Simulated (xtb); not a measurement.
C₄H₇BO, SMILES B1(C)OC=CC1. All values are semi-empirical tight-binding results from xtb (GFN2-xTB unless named), good for trends rather than for accurate numbers. Coordinates come from a GFN2-xTB optimisation. This is a generated structure with no PubChem entry under its InChIKey; it may be hypothetical. Other conformers were not sampled.

Optimised geometry:

```xyz
13

C      2.2676    -0.1507    -0.1863
B      0.7009    -0.0353    -0.0394
C     -0.1850     0.9255     0.8886
C     -1.5538     0.4737     0.4757
C     -1.4468    -0.4841    -0.4374
O     -0.1524    -0.8085    -0.7628
H      2.5840     0.2036    -1.1654
H      2.5950    -1.1853    -0.1142
H      2.8056     0.4263     0.5601
H     -0.0480     1.9925     0.7022
H     -0.0322     0.7870     1.9606
H     -2.4700     0.8726     0.8673
H     -2.2115    -1.0377    -0.9546
```

The geometry has at least one imaginary mode, so it is a saddle point at that level.

Computed properties:
- orbital gap = 4.62 eV
- dipole moment = 0.96 D
- static polarisability (D4 model) = 61.0 bohr³
- solvation energy, GFN2-xTB/ALPB(water) = -0.7 kcal/mol
- solvation energy, GFN2-xTB/ALPB(toluene) = -4.5 kcal/mol

**Question.** Give the IR lines (harmonic; lines under 4 % of the strongest left out, lines within 3 cm⁻¹ merged). (The exact figures need the calculation; the answer reports its results.)

**Answer.** ν (cm⁻¹): 487 (w), 677 (w), 776 (w), 890 (s), 1005 (m), 1052 (w), 1059 (m), 1111 (m), 1131 (w), 1191 (m), 1249 (vs), 1284 (s), 1388 (m), 1419 (w), 1649 (w), 2959 (m), 2985 (w), 3022 (w), 3037 (w), 3052 (m), 3113 (w), 3148 (m) (against the strongest line: vs over 80 %, s over 45 %, m over 15 %, w over 4 %, vw less). 1 imaginary mode(s) remain.

Computed atomic charges and the Wiberg bond orders between heavy atoms:
charges (e) C1 -0.20, B2 0.33, C3 -0.15, C4 -0.07, C5 0.07, O6 -0.30, H7 0.05, H8 0.05, H9 0.03, H10 0.05, H11 0.05, H12 0.03, H13 0.04. Bond orders C1–B2 1.02, B2–C3 0.99, C3–C4 1.03, C4–C5 1.85, B2–O6 1.21, C5–O6 1.04.
